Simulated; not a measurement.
A nudged elastic band was laid between two geometries of H4InNO (7 atoms, charge 0, multiplicity 1).

All numbers below come from RKS PBE-D4/def2-TZVP.

```
movable images  : 7
climbing image  : yes
spring          : 5.0 eV/Å²
optimiser       : quadratic models (default)
start path      : through a guess of the saddle point
force threshold : 0.05 eV/Å
iteration limit : 60
end points      : relaxed
```

Image 0:

```xyz
7
Properties=species:S:1:pos:R:3
N -0.903 0.785 -0.976
In 0.069 0.074 0.660
O 1.513 -1.158 -0.026
H -0.820 0.197 -1.805
H -1.875 1.067 -0.861
H -0.067 0.508 2.312
H 2.082 -1.473 0.696
```

Image 8:

```xyz
7
Properties=species:S:1:pos:R:3
N -1.179 0.422 -0.905
In 0.072 0.077 0.658
O 1.521 -1.150 -0.027
H -0.754 0.285 -1.822
H -1.701 1.296 -0.905
H -0.072 0.503 2.312
H 2.114 -1.432 0.689
```

Q: Which bonds break or form, and what moves?

A: No bond is made or broken. The height of N1 over the plane of its neighbours goes from 0.31 to -0.31 Å. The two ends are copies of one structure, up to a mirror image or an exchange of like atoms.

Q: What energy profile does the band end with?

A: It converged. The highest image is number 3 of 0 to 8, 2.1 kJ/mol above the ends, which have the same energy within 2 meV. A vibrational analysis at the climbing image gives one clearly imaginary mode, 293i cm⁻¹: a first-order saddle point.

| image | path coordinate (Å) | energy (kJ/mol) | height of N1 over the plane of its neighbours (Å) |
| --- | --- | --- | --- |
| 0 | 0.00 | 0.0 | 0.31 |
| 1 | 0.10 | 0.5 | 0.23 |
| 2 | 0.20 | 1.6 | 0.12 |
| 3 | 0.30 | 2.1 | 0.00 |
| 4 | 0.37 | 2.0 | -0.07 |
| 5 | 0.43 | 1.4 | -0.14 |
| 6 | 0.49 | 0.7 | -0.21 |
| 7 | 0.55 | 0.1 | -0.27 |
| 8 | 0.61 | 0.0 | -0.31 |

Q: What is the geometry of the highest image?

A: 
```xyz
7
Properties=species:S:1:pos:R:3
N -1.018 0.590 -0.917
In 0.089 0.063 0.673
O 1.535 -1.158 -0.023
H -0.807 0.252 -1.849
H -1.824 1.203 -0.895
H -0.086 0.508 2.313
H 2.112 -1.459 0.698
```

Q: What are the harmonic wavenumbers there?

A: 293i, 128, 291, 338, 394, 429, 561, 611, 672, 802, 1485, 1808, 3509, 3625, 3728 cm⁻¹.

Time of the run: 56 s on 2 threads of Intel(R) Xeon(R) 6975P-C (Granite Rapids), on a shared host, peak memory 0.23 GiB.
